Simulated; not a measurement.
All-electron atom: the roentgenium ion Rg1.25+ in [Rn] 5f14 7s(up 0.5, down 0.5) 6d(up 4.5, down 4.25) (fractional occupations, a model configuration).

All-electron calculation, scalar-relativistic Kohn-Sham, PBE, spin-polarised, spherical densities, finite nucleus; Fermi nuclear charge, rms radius 6.05 fm (estimated from 0.836 A^(1/3) + 0.57 fm). Program: a radial shooting solver on a logarithmic mesh with Libxc functionals.

Energy parts (eV):
part                       energy
total                 -1245753.03
kinetic                1635528.67
electron-nucleus      -3307071.45
Hartree                 444034.03
exchange-correlation    -18244.27

Orbitals (lengths in bohr, moments of r in powers of bohr; r(90%) holds 90 % of the orbital's charge):
orbital  occ.  eigenvalue (eV)  r(90%)
1s down     1        -187493.9  0.0190
1s up       1        -187493.9  0.0190
2s up       1        -38000.81  0.0663
2s down     1        -38000.80  0.0663
2p up       3        -28746.05  0.0692
2p down     3        -28746.04  0.0692
3s up       1        -10161.53   0.161
3s down     1        -10161.53   0.161
3p up       3        -7689.047   0.178
3p down     3        -7689.043   0.178
3d up       5        -6156.839   0.169
3d down     5        -6156.833   0.169
4s up       1        -2889.788   0.333
4s down     1        -2889.781   0.333
4p up       3        -2089.470   0.376
4p down     3        -2089.463   0.376
4d up       5        -1506.322   0.397
4d down     5        -1506.314   0.397
4f up       7        -960.7236   0.390
4f down     7        -960.7162   0.390
5s up       1        -746.4229   0.649
5s down     1        -746.4053   0.649
5p up       3        -481.1069   0.754
5p down     3        -481.0917   0.754
5d up       5        -270.0132   0.868
5d down     5        -269.9987   0.868
6s up       1        -139.4568    1.34
6s down     1        -139.3946    1.34
5f up       7         -76.7682    1.10
5f down     7         -76.7402    1.10
6p up       3         -69.6029    1.71
6p down     3         -69.4858    1.70
7s up     0.5         -19.4142    3.43
7s down   0.5         -19.3035    3.44
6d up     4.5         -18.8902    2.63
6d down  4.25         -18.7460    2.64

The highest occupied level is 6d down at -18.746 eV. Summed over all electrons, <r^2> = 66.73 bohr^2, which gives a Langevin (diamagnetic) susceptibility term of -52.9 x 10^-6 cm^3/mol. The density falls to 0.001 e/bohr^3 at r = 3.99 bohr. The electron density at the nucleus is 3.697e+07 e/bohr^3 (large components only). The spin density at the nucleus is -5.412 e/bohr^3 (1s -0.052, 2s -0.785, 3s 0.298, 4s 0.501, 5s 0.000, 6s -9.856, 7s 4.483).

Timing: the run behind this took 0.47 s (wall time) on one thread (processor not recorded).
